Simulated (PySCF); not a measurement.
29Si chemical shifts

Level of theory: NMR shieldings at PBE0/pcSseg-1/GIAO, GFN2-xTB structure, in PySCF 2.14 (non-relativistic, fast rotation and ring inversion assumed for equivalent nuclei, isolated molecule, one computed conformer).

Shieldings were converted by a linear fit to measured shifts: 29Si (scatter 8.9 ppm rms, 25.8 ppm with the 6 outliers that the fit left out vs TMS, solution or neat liquid). A few per cent of atoms miss by over 2 rms, more outside the fitted compound classes.

Q: Give the 29Si shifts of `C=C(F)[C@@H]1CCC[SiH2]1`, `C=C1[SiH2]N(C)C[C@H]1C(N)=O`, `C=C([SiH3])/C=N/C=O`.

A: 
| compound | environment | δ (ppm) |
| --- | --- | --- |
| C=C(F)[C@@H]1CCC[SiH2]1 | silicon bonded to 2 C, 2 H, in a 5-membered ring | -29.2 |
| C=C1[SiH2]N(C)C[C@H]1C(N)=O | silicon bonded to C, N, 2 H, in a 5-membered ring | -35.5 |
| C=C([SiH3])/C=N/C=O | silicon bonded to C, 3 H | -63.3 |

Q: Order these by 29Si shift, lowest first.
A. CO[SiH2]/C=C\C#N
B. Cc1cc([SiH3])nnc1F
C. C=CC[Si]1(CF)CC1
D. N[SiH2][SiH2]N
E. C/C=C(\C#N)O[SiH3]

A: C (-86.6 ppm, silicon bonded to 4 C, in a 3-membered ring), B (-66.3 ppm, silicon bonded to C, 3 H), D (-57.0 ppm, silicon bonded to N, Si, 2 H), E (-41.6 ppm, silicon bonded to O, 3 H), A (-29.1 ppm, silicon bonded to C, O, 2 H).

Cost: 8 timed runs behind this (PBE0/pcSseg-1 NMR shielding; inputs of 12 to 22 atoms) took 14 s to 1.8 min of wall time each (median 44 s), on one thread of various Arm Neoverse and Intel Xeon processors. The hosts were shared, so the times are rough.
